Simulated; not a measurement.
The gradient vanishes at this geometry of CI3.

```xyz
4

C     -0.0003     0.0000     0.0000
I     -1.0338     0.0000     1.7914
I     -1.0338     0.0000    -1.7914
I      2.0679     0.0000     0.0000
```
Charge 0, spin multiplicity 2.

Q: Minimum or saddle, according to PBE-D3(BJ)/def2-TZVP with def2 ECPs, unrestricted as run?

A: First-order saddle, 170i cm⁻¹. Modes (cm⁻¹): 170i, 105, 105, 196, 690, 690. The lowest imaginary mode moves mainly C1. Stepping along it and relaxing lowers the energy by 0.67 kcal/mol: the bonds are kept, in a shape that is pyramidal, angles summing to 353° (that point against this one: another conformation or arrangement), and the point group is then C3v (minimum). The finite-difference Hessian keeps the D3 coordination weights fixed. At the final point <S²> = 0.75. Spin–orbit coupling is left out, which matters for heavy atoms.
